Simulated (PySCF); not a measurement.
Molecule: `InChI=1S/C6H7N/c1-6-3-2-4-7-5-6/h2-5H,1H3`.

Bonds (- single, = double, # triple, : aromatic): C1-C2 1.499 Å, C2:C3 1.398 Å, C3:C4 1.392 Å, C4:C5 1.394 Å, C5:N6 1.330 Å, N6:C7 1.328 Å, C7:C2 1.402 Å. C1 carries H8, H9, H10; C3 carries H11; C4 carries H12; C5 carries H13; C7 carries H14.

Geometry PBE0-D3(BJ)/def2-SVP throughout; GIAO in PySCF 2.14.0 with density-fitted response routines, gas phase, one conformer, non-relativistic; equivalent atoms averaged; functional PBE0.

**Question.** How do the shifts δ (against TMS, NH3 at the same level) depend on the basis set? (a selection of nuclei; ppm; last column core-seconds on shared hosts with different chips, so compare them loosely)

**Answer.** 
```
    basis set  functions     C7     C5     C3     C2     C4     N6   H14   H12   H11  core-s
       STO-3G         42  121.9  120.0  114.1  111.9  107.0  269.2  8.50  7.12  7.07     2.8
     pcSseg-0         77  164.1  160.4  145.3  139.6  132.9  388.2  8.96  7.16  7.28     5.2
        6-31G         77  145.7  142.3  130.5  129.5  119.9  332.9  8.86  7.32  7.43     5.9
       6-31G*        112  144.4  140.9  129.5  126.5  117.3  314.3  8.54  6.99  7.28     9.1
      cc-pVDZ        133  149.2  145.9  134.4  133.5  123.0  339.7  8.59  7.01  7.35      10
     def2-SVP        133  148.4  144.9  133.5  131.0  121.0  340.2  8.39  6.95  7.27     9.8
     pcSseg-1        154  156.4  153.0  141.1  137.2  127.9  363.3  8.64  7.15  7.49      20
  aug-cc-pVDZ        224  150.1  146.7  133.9  133.1  121.5  333.8  8.85  7.36  7.66      24
6-311+G(2d,p)        231  154.9  151.2  139.3  136.7  125.9  349.4  8.80  7.28  7.60      25
    def2-TZVP        259  156.3  152.5  141.0  138.6  127.3  357.9  8.77  7.27  7.59      30
      cc-pVTZ        308  155.3  151.5  139.9  137.3  126.7  356.7  8.72  7.25  7.57      39
     IGLO-III        315  160.1  156.2  144.2  141.8  130.5  360.4  8.80  7.26  7.60      38
```

**Question.** Which nucleus among those listed moves most, in ppm?

**Answer.** N6 (pyridine-type ring nitrogen): from 269.2 ppm with STO-3G to 388.2 ppm with pcSseg-0. The smallest spread is 0.41 ppm, at H12. Proton shifts span only some 12 ppm, so a few tenths of a ppm matter as much there as several ppm in carbon.

**Question.** Taking the largest basis, IGLO-III (315 functions), as the yardstick, rank the others by their worst heavy-atom deviation.

**Answer.** def2-TZVP 3.8 ppm (259 functions), pcSseg-1 4.6 ppm (154 functions), cc-pVTZ 4.8 ppm (308 functions), 6-311+G(2d,p) 11.0 ppm (231 functions), def2-SVP 20.2 ppm (133 functions), cc-pVDZ 20.7 ppm (133 functions), aug-cc-pVDZ 26.5 ppm (224 functions), 6-31G 27.5 ppm (77 functions), pcSseg-0 27.8 ppm (77 functions), 6-31G* 46.1 ppm (112 functions), STO-3G 91.2 ppm (42 functions).

A small basis that lands close on one nucleus may do so by chance; judge by the trend and by all nuclei.

Hardware used for the timed runs behind this: one thread of Arm Neoverse V1 (where recorded). Some machines were shared with other jobs.
